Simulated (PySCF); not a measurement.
How PBE and CAM-B3LYP compare on the HOMO–LUMO gap of the Kohn–Sham levels of molecules with a metal or metalloid centre.

Values in eV, from PySCF. Where two bases are given, the first is that of PBE. CAM-B3LYP is a level with its own limits.

```json
[
 {"system": "Al(Br)2(Me) singlet", "basis": "def2-TZVP", "PBE": "5.27", "CAM-B3LYP": "9.56", "PBE − CAM-B3LYP": "-4.30"},
 {"system": "Si(Cl)(SeH)3 singlet", "basis": "def2-TZVP", "PBE": "4.01", "CAM-B3LYP": "8.23", "PBE − CAM-B3LYP": "-4.22"},
 {"system": "Sn(Et)(OH)2(NH2) singlet", "basis": "def2-TZVP", "PBE": "4.38", "CAM-B3LYP": "9.13", "PBE − CAM-B3LYP": "-4.74"},
 {"system": "CC(C)c1ccccc1[SiH3] singlet", "basis": "def2-SVP", "PBE": "4.78", "CAM-B3LYP": "8.96", "PBE − CAM-B3LYP": "-4.18"},
 {"system": "COC(=O)[SiH2]CC#N singlet", "basis": "def2-TZVP", "PBE": "4.60", "CAM-B3LYP": "9.79", "PBE − CAM-B3LYP": "-5.19"},
 {"system": "N#C[SiH2][SiH2]c1cccs1 singlet", "basis": "def2-TZVP", "PBE": "4.26", "CAM-B3LYP": "8.40", "PBE − CAM-B3LYP": "-4.14"},
 {"system": "Bc1ccc(O)cc1 singlet", "basis": "def2-TZVP", "PBE": "3.47", "CAM-B3LYP": "7.46", "PBE − CAM-B3LYP": "-3.99"},
 {"system": "N#CC[SiH2]c1ccco1 singlet", "basis": "def2-TZVP", "PBE": "4.48", "CAM-B3LYP": "8.73", "PBE − CAM-B3LYP": "-4.25"},
 {"system": "CC(C)(C)[SiH2][SiH2]B(O)O singlet", "basis": "def2-SVP", "PBE": "5.24", "CAM-B3LYP": "9.73", "PBE − CAM-B3LYP": "-4.49"},
 {"system": "F[Si](F)(F)[SiH2]C[SiH3] singlet", "basis": "def2-TZVP", "PBE": "6.18", "CAM-B3LYP": "10.63", "PBE − CAM-B3LYP": "-4.45"},
 {"system": "O=C[SiH2]B(O)O singlet", "basis": "def2-TZVP", "PBE": "2.91", "CAM-B3LYP": "8.17", "PBE − CAM-B3LYP": "-5.25"}
]
```

**Question.** What do these rows say about the size and sign of the difference from CAM-B3LYP?

**Answer.** The mean difference from CAM-B3LYP is -4.47 eV (median -4.30) and the mean absolute one 4.47 eV (median 4.30); PBE lies above in 0 and below in 11 of 11 cases. It is closest for Bc1ccc(O)cc1 singlet (-3.99), N#C[SiH2][SiH2]c1cccs1 singlet (-4.14), CC(C)c1ccccc1[SiH3] singlet (-4.18) and furthest off for O=C[SiH2]B(O)O singlet (-5.25), COC(=O)[SiH2]CC#N singlet (-5.19), Sn(Et)(OH)2(NH2) singlet (-4.74).
